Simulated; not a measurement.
Two isomers of CH7BOSi2: A = `OCB1[SiH2][SiH2]1`, B = `B1C[SiH2][SiH2]O1`.

Calculated with an electronic-structure code (gas phase, PBE0-D4/def2-TZVP geometries, no zero-point term in ΔE). CBS: MP2 limit from def2 TZ/QZ plus the TZ coupled-cluster correction, frozen cores. DFT in def2-TZVPP. B3LYP here is the variant with VWN-RPA as its local correlation; programs differ in this. One conformer a species, not always the lowest.

Problem. Which is lower in electronic energy at CCSD(T)/CBS, and by how much? (Best estimate.)

Solution. Computed: B, by 111.2 kcal/mol.

Problem. Give E(B) − E(A) in kcal/mol with PBE-D4, CCSD/def2-TZVPP, MP2/def2-TZVPP, PBE0-D4, B3LYP, B2PLYP, r2SCAN-D4. (Estimate.)

Solution. The calculation gave: PBE-D4 -99.9, CCSD/def2-TZVPP -113.3, MP2/def2-TZVPP -113.2, PBE0-D4 -106.1, B3LYP -109.5, B2PLYP -111.8, r2SCAN-D4 -107.6. None reverses the order clearly.

Largest T1 diagnostic: 0.015.

The D4 term adds −1.0 kcal/mol with B3LYP and −0.5 kcal/mol with PBE0; it sums over pairs of atoms, weighted by their polarisabilities, and B3LYP, whose exchange is more repulsive, gets the larger term. From PBE to PBE0 (25 % exact exchange), in def2-TZVPP and without D4, E(B) − E(A) moves by −6.3 kcal/mol.

Wall-clock times of runs on species here (12 atoms): PBE0-D4/def2-TZVPP single point (2 runs), 2.5 to 3 s each; CCSD(T)/def2-TZVPP single point (2 runs), 91 s to 2.5 min each. They ran on 4 threads of Arm Neoverse V2 or Intel Xeon Platinum 8488C. The hosts were shared with other jobs. The program was a development build.
